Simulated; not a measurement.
Ideal-gas functions of GeH$_{4}$OSSe (`[OH][GeH]([SH])[SeH]`) at 298.15 K and 1 bar, from a frequency run at PBE0-D4/def2-TZVP.

Molar mass 203.67 g/mol, point group C1 (symmetry number 1), electronic degeneracy 1, moments of inertia 155.469, 397.813, 507.408 u Å². Harmonic wavenumbers (cm⁻¹, unscaled): 107, 124, 166, 174, 198, 282, 295, 409, 593, 696, 716, 735, 752, 945, 2187, 2443, 2703, 3883.

Use S(trans) = R[1.5 ln M + 2.5 ln T − 1.1517]; rotational temperatures θ = 24.2544 K / I; S(rot) = R[ln(√π/σ · √(T³/θAθBθC)) + 1.5]; for each mode x = 1.438777 ν̃/T, S = R[x/(eˣ − 1) − ln(1 − e⁻ˣ)] and H = RT x/(eˣ − 1); 1 cm⁻¹ = 0.0119627 kJ/mol; R = 8.31446 J/(mol·K).

Question: By hand: the entropy, in J/(mol·K).

Answer: Translation 175.2. Rotation: θ = 0.156, 0.061, 0.0478 K, giving 120.3. Vibration, mode by mode: 13.90, 12.71, 10.38, 10.01, 9.00, 6.37, 6.05, 3.89, 1.93, 1.30, 1.20, 1.12, 1.05, 0.49, 0.00, 0.00, 0.00, 0.00, in all 79.4. Electronic 0.0. Sum 374.9 J/(mol·K).

Question: By hand: H − E and G − E in kJ/mol, counted from the electronic energy.

Answer: Zero-point energy ½ × 17408 × 0.0119627 = 104.1; thermal vibration 13.1; translation, rotation and pV give 4 RT = 9.9. H − E = 127.1 kJ/mol, and G − E = 127.1 − 298.15 × 374.9/1000 = 15.3 kJ/mol.

Vibration gives 21 % of the entropy, 26.6 J/(mol·K) of it from the modes under 150 cm⁻¹: soft modes count most, and the harmonic formula is weakest for them. The sum counts one conformer and one mirror image; others add a mixing term.

Wall-clock times of runs on this molecule (8 atoms): PBE0-D4/def2-TZVP relaxation, 41 s; PBE0-D4/def2-TZVP vibrational analysis, 2.9 min. They ran on 4 threads (processor not recorded). The program was a development build.
